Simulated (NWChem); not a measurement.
System: C4H4O2; SMILES C=C=C1OCO1

NWChem input:

```
start job
memory heap 200 mb stack 900 mb global 1100 mb
geometry units angstroms noautoz
  C      0.000000     0.000000     2.648896
  C      0.000000     0.000000     1.340032
  C      0.000000     0.000000     0.037883
  O      0.000000     1.029162    -0.897161
  C      0.000000     0.000000    -1.895283
  O      0.000000    -1.029162    -0.897161
  H      0.923630     0.000000     3.231422
  H     -0.923630     0.000000     3.231422
  H     -0.909243     0.000000    -2.507007
  H      0.909243     0.000000    -2.507007
end
basis spherical
  * library def2-tzvp
end
dft
  xc b3lyp
  iterations 150
  semidirect filesize 400000000
  mulliken
end
task dft energy
```

Parts of the log:

```
             Northwest Computational Chemistry Package (NWChem) 7.3.0
             --------------------------------------------------------

 C2V symmetry detected

                             Geometry "geometry" -> ""
                             -------------------------

 Output coordinates in angstroms (scale by  1.889725989 to convert to a.u.)

  No.       Tag          Charge          X              Y              Z
 ---- ---------------- ---------- -------------- -------------- --------------
    1 C                    6.0000     0.00000000     0.00000000     2.65154550
    2 C                    6.0000     0.00000000     0.00000000     1.34268150
    3 C                    6.0000     0.00000000     0.00000000     0.04053250
    4 O                    8.0000     0.00000000     1.02916200    -0.89451150
    5 C                    6.0000     0.00000000     0.00000000    -1.89263350
    6 O                    8.0000     0.00000000    -1.02916200    -0.89451150
    7 H                    1.0000     0.92363000     0.00000000     3.23407150
    8 H                    1.0000    -0.92363000     0.00000000     3.23407150
    9 H                    1.0000    -0.90924300     0.00000000    -2.50435750
   10 H                    1.0000     0.90924300     0.00000000    -2.50435750

 Effective nuclear repulsion energy (a.u.)     214.9804965938

      Symmetry information
      --------------------

 Group name             C2v
 Group number             16
 Group order               4
 No. of unique centers     7

                                 NWChem DFT Module
                                 -----------------

 Summary of "ao basis" -> "ao basis" (spherical)
 ------------------------------------------------------------------------------
       Tag                 Description            Shells   Functions and Types
 ---------------- ------------------------------  ------  ---------------------
 C                         def2-tzvp                11       31   5s3p2d1f
 O                         def2-tzvp                11       31   5s3p2d1f
 H                         def2-tzvp                 4        6   3s1p

      Symmetry analysis of basis
      --------------------------

        a1         87
        a2         24
        b1         48
        b2         51

            General Information
            -------------------
          SCF calculation type: DFT
          Wavefunction type:  closed shell.
          No. of atoms     :    10
          No. of electrons :    44
           Alpha electrons :    22
            Beta electrons :    22
          Charge           :     0
          Spin multiplicity:     1
          Use of symmetry is: on ; symmetry adaption is: on
          Maximum number of iterations: 150
          AO basis - number of functions:   210
                     number of shells:    82
          Convergence on energy requested:  1.00D-06
          Convergence on density requested:  1.00D-05
          Convergence on gradient requested:  5.00D-04

              XC Information
              --------------
                         B3LYP Method XC Potential
                     Hartree-Fock (Exact) Exchange  0.200
                        Slater Exchange Functional  0.800 local
                    Becke 1988 Exchange Functional  0.720 non-local
              Lee-Yang-Parr Correlation Functional  0.810
                  VWN I RPA Correlation Functional  0.190 local

             Grid Information
             ----------------
          Grid used for XC integration:  medium
          Radial quadrature: Mura-Knowles
          Angular quadrature: Lebedev.
          Tag              B.-S. Rad. Rad. Pts. Rad. Cut. Ang. Pts.
          ---              ---------- --------- --------- ---------
          C                   0.70       49          13.0       434
          O                   0.60       49          12.0       434
          H                   0.35       45          14.0       434
          Grid pruning is: on
          Number of quadrature shells:   335
          Spatial weights used:  Erf1

      Superposition of Atomic Density Guess
      -------------------------------------

 Sum of atomic energies:        -302.25316410

      Non-variational initial energy
      ------------------------------

 Total energy =    -305.513573
 1-e energy   =    -836.760124
 2-e energy   =     316.266055
 HOMO         =      -0.224962
 LUMO         =      -0.044859

      Symmetry analysis of molecular orbitals - initial
      -------------------------------------------------

  Numbering of irreducible representations:

     1 a1          2 a2          3 b1          4 b2

  Orbital symmetries:

     1 a1          2 b2          3 a1          4 a1          5 a1
     6 a1          7 a1          8 b2          9 a1         10 a1
    11 a1         12 a1         13 b2         14 b1         15 a1
    16 b1         17 a1         18 b2         19 a2         20 b1
    21 b2         22 b1         23 b2         24 b1         25 a1
    26 a1         27 b2         28 a1         29 b1         30 a1
    31 b1         32 a1

------------------------------------------------------------
EAF file 0: "./job.aoints.0" size=259522560 bytes
------------------------------------------------------------
               write      read    awrite     aread      wait
               -----      ----    ------     -----      ----
     calls:      495         0         0         0         0
   data(b): 2.60e+08  0.00e+00  0.00e+00  0.00e+00
   time(s): 0.00e+00  0.00e+00  0.00e+00  0.00e+00  0.00e+00
rate(mb/s): 0.00e+00  0.00e+00
------------------------------------------------------------

     ---------------------------------------------
      Total Density - Mulliken Population Analysis
     ---------------------------------------------

    Atom       Charge   Shell Charges
 -----------   ------   -------------------------------------------------------
    1 C    6     6.27   0.86  1.12  0.56  0.66  0.11  1.18  1.26  0.45  0.02  0.04  0.01
    2 C    6     6.18   0.86  1.12  0.59  0.51  0.06  1.29  1.35  0.37  0.01  0.01  0.01
    3 C    6     5.42   0.85  1.12  0.50  0.58  0.08  0.95  0.95  0.23  0.04  0.10  0.02
    4 O    8     8.55   0.79  1.18  0.59  0.96  0.26  1.91  2.11  0.70  0.00  0.03  0.00
    5 C    6     5.59   0.85  1.12  0.52  0.64  0.09  0.96  1.02  0.24  0.03  0.10  0.01
    6 O    8     8.55   0.79  1.18  0.59  0.96  0.26  1.91  2.11  0.70  0.00  0.03  0.00
    7 H    1     0.84   0.24  0.45  0.13  0.02
    8 H    1     0.84   0.24  0.45  0.13  0.02
    9 H    1     0.89   0.25  0.48  0.15  0.02
   10 H    1     0.89   0.25  0.48  0.15  0.02

   convergence    iter        energy       DeltaE   RMS-Dens  Diis-err
 ---------------- ----- ----------------- --------- --------- ---------
 d= 0,ls=0.0,diis     1   -305.1448225868 -5.20D+02  6.70D-03  1.49D+00
 d= 0,ls=0.0,diis     2   -305.0906934242  5.41D-02  3.21D-03  2.00D+00
 d= 0,ls=0.0,diis     3   -305.2716080405 -1.81D-01  8.82D-04  1.07D-01
 d= 0,ls=0.0,diis     4   -305.2803252457 -8.72D-03  3.09D-04  1.45D-02
 d= 0,ls=0.0,diis     5   -305.2819219355 -1.60D-03  1.26D-04  2.20D-03
  Resetting Diis
 d= 0,ls=0.0,diis     6   -305.2821602299 -2.38D-04  4.38D-05  1.25D-04
 d= 0,ls=0.0,diis     7   -305.2821772779 -1.70D-05  1.04D-05  2.18D-06
 d= 0,ls=0.0,diis     8   -305.2821767749  5.03D-07  5.80D-06  6.08D-06

         Total DFT energy =     -305.282176774894
      One electron energy =     -840.399504721399
           Coulomb energy =      360.482036289239
    Exchange-Corr. energy =      -40.345204936502
 Nuclear repulsion energy =      214.980496593768

 Numeric. integr. density =       44.000002092965

                  Occupations of the irreducible representations
                  ----------------------------------------------

                     irrep           alpha         beta
                     --------     --------     --------
                     a1               12.0         12.0
                     a2                1.0          1.0
                     b1                4.0          4.0
                     b2                5.0          5.0

                       DFT Final Molecular Orbital Analysis
                       ------------------------------------

 Vector   20  Occ=2.000000D+00  E=-3.434834D-01  Symmetry=a2
              MO Center=  6.6D-16,  4.0D-14, -9.0D-01, r^2= 1.7D+00
   Bfn.  Coefficient  Atom+Function         Bfn.  Coefficient  Atom+Function
  ----- ------------  ---------------      ----- ------------  ---------------
    99      0.349571   4 O  px              161     -0.349571   6 O  px
   102      0.290299   4 O  px              164     -0.290299   6 O  px
   105      0.212436   4 O  px              167     -0.212436   6 O  px
   144      0.035185   5 C  d -2             82      0.029583   3 C  d -2

 Vector   21  Occ=2.000000D+00  E=-2.962908D-01  Symmetry=b2
              MO Center= -1.0D-15,  5.2D-15,  1.8D+00, r^2= 2.0D+00
   Bfn.  Coefficient  Atom+Function         Bfn.  Coefficient  Atom+Function
  ----- ------------  ---------------      ----- ------------  ---------------
     7      0.292871   1 C  py               38      0.290409   2 C  py
    10      0.246201   1 C  py               41      0.246865   2 C  py
    13      0.164975   1 C  py               44      0.115816   2 C  py
   100      0.066598   4 O  py              162      0.066598   6 O  py
   101     -0.061117   4 O  pz              163      0.061117   6 O  pz

 Vector   22  Occ=2.000000D+00  E=-2.244846D-01  Symmetry=b1
              MO Center= -1.6D-15, -6.3D-15,  4.9D-01, r^2= 3.2D+00
   Bfn.  Coefficient  Atom+Function         Bfn.  Coefficient  Atom+Function
  ----- ------------  ---------------      ----- ------------  ---------------
    37      0.294578   2 C  px               40      0.251720   2 C  px
    68      0.206219   3 C  px               99     -0.198290   4 O  px
   161     -0.198290   6 O  px               43      0.190089   2 C  px
    71      0.178246   3 C  px              102     -0.167318   4 O  px
   164     -0.167318   6 O  px              105     -0.136515   4 O  px

 Vector   23  Occ=0.000000D+00  E=-4.603041D-02  Symmetry=b2
              MO Center= -2.0D-16, -2.3D-14,  1.3D+00, r^2= 4.3D+00
   Bfn.  Coefficient  Atom+Function         Bfn.  Coefficient  Atom+Function
  ----- ------------  ---------------      ----- ------------  ---------------
    13      0.508401   1 C  py               44     -0.442782   2 C  py
   137     -0.305805   5 C  py                7      0.284727   1 C  py
    98      0.248419   4 O  s               160     -0.248419   6 O  s
    10      0.245795   1 C  py               38     -0.235244   2 C  py
    41     -0.203421   2 C  py               72     -0.158695   3 C  py

 Vector   24  Occ=0.000000D+00  E= 3.686584D-02  Symmetry=b1
              MO Center= -1.1D-13, -5.2D-16,  1.1D+00, r^2= 4.3D+00
   Bfn.  Coefficient  Atom+Function         Bfn.  Coefficient  Atom+Function
  ----- ------------  ---------------      ----- ------------  ---------------
   189      0.934387   7 H  s               195     -0.934387   8 H  s
    12     -0.614043   1 C  px               74      0.468330   3 C  px
    71      0.354624   3 C  px               68      0.351842   3 C  px
    43     -0.295954   2 C  px              201     -0.284765   9 H  s
   207      0.284765  10 H  s                37     -0.262298   2 C  px

 Vector   25  Occ=0.000000D+00  E= 4.569777D-02  Symmetry=a1
              MO Center=  1.2D-13,  6.1D-16, -2.3D+00, r^2= 5.5D+00
   Bfn.  Coefficient  Atom+Function         Bfn.  Coefficient  Atom+Function
  ----- ------------  ---------------      ----- ------------  ---------------
    67      5.036185   3 C  s                45      2.915529   2 C  pz
   129     -2.764837   5 C  s                 5     -2.370342   1 C  s
    36     -1.980281   2 C  s               201      1.875279   9 H  s
   207      1.875279  10 H  s                76      1.294146   3 C  pz
    35      0.655451   2 C  s                 4     -0.617556   1 C  s

------------------------------------------------------------
EAF file 0: "./job.aoints.0" size=341835776 bytes
------------------------------------------------------------
               write      read    awrite     aread      wait
               -----      ----    ------     -----      ----
     calls:      652         7         0      4557      4557
   data(b): 3.42e+08  3.67e+06  0.00e+00  2.39e+09
   time(s): 0.00e+00  0.00e+00  0.00e+00  0.00e+00  0.00e+00
rate(mb/s): 0.00e+00  0.00e+00
------------------------------------------------------------

     ---------------------------------------------
      Total Density - Mulliken Population Analysis
     ---------------------------------------------

    Atom       Charge   Shell Charges
 -----------   ------   -------------------------------------------------------
    1 C    6     6.22   0.85  1.12  0.55  0.61  0.12  1.32  1.14  0.46  0.02  0.04  0.00
    2 C    6     6.04   0.85  1.11  0.58  0.40  0.05  1.34  1.29  0.37  0.01  0.03  0.01
    3 C    6     5.76   0.85  1.12  0.55  0.51  0.08  1.27  0.95  0.20  0.04  0.15  0.02
    4 O    8     8.32   0.79  1.18  0.60  0.93  0.32  1.89  1.88  0.68  0.00  0.04  0.00
    5 C    6     5.80   0.85  1.12  0.54  0.62  0.05  1.26  1.00  0.21  0.04  0.11  0.02
    6 O    8     8.32   0.79  1.18  0.60  0.93  0.32  1.89  1.88  0.68  0.00  0.04  0.00
    7 H    1     0.87   0.27  0.48  0.09  0.02
    8 H    1     0.87   0.27  0.48  0.09  0.02
    9 H    1     0.90   0.28  0.50  0.10  0.02
   10 H    1     0.90   0.28  0.50  0.10  0.02

     -------------------------------------------
      Total Density - Lowdin Population Analysis
     -------------------------------------------

    Atom       Charge   Shell Charges
 -----------   ------   -------------------------------------------------------
    1 C    6     6.16   0.91  1.03  0.37  0.36  0.18  1.12  1.30  0.61  0.02  0.23  0.03
    2 C    6     6.11   0.91  1.03  0.35  0.34  0.16  1.14  1.24  0.57  0.02  0.30  0.05
    3 C    6     6.35   0.91  1.03  0.35  0.29  0.15  1.08  1.12  0.48  0.06  0.74  0.13
    4 O    8     7.80   0.87  1.09  0.53  0.55  0.29  1.73  1.83  0.81  0.00  0.09  0.01
    5 C    6     6.28   0.91  1.04  0.39  0.33  0.17  1.08  1.19  0.45  0.05  0.56  0.11
    6 O    8     7.80   0.87  1.09  0.53  0.55  0.29  1.73  1.83  0.81  0.00  0.09  0.01
    7 H    1     0.87   0.25  0.39  0.16  0.06
    8 H    1     0.87   0.25  0.39  0.16  0.06
    9 H    1     0.89   0.26  0.41  0.16  0.06
   10 H    1     0.89   0.26  0.41  0.16  0.06

     Multipole analysis of the density
     ---------------------------------

     L   x y z        total         alpha         beta         nuclear
     -   - - -        -----         -----         ----         -------
     0   0 0 0      0.000000    -22.000000    -22.000000     44.000000

     1   1 0 0     -0.000000     -0.000000     -0.000000      0.000000
     1   0 1 0      0.000000      0.000000      0.000000      0.000000
     1   0 0 1     -0.327731     -0.163865     -0.163865     -0.000000

     2   2 0 0    -25.159407    -18.578432    -18.578432     11.997456
     2   1 1 0      0.000000      0.000000      0.000000      0.000000
     2   1 0 1      0.000000      0.000000      0.000000      0.000000
     2   0 2 0    -29.454039    -44.986059    -44.986059     60.518080
     2   0 1 1     -0.000000     -0.000000     -0.000000      0.000000
     2   0 0 2    -17.980222   -224.624567   -224.624567    431.268912
```

Level: B3LYP/def2-TZVP. Structure relaxed at the B3LYP/6-31G* (spherical d) level. B3LYP is NWChem's, with the RPA form of VWN correlation.
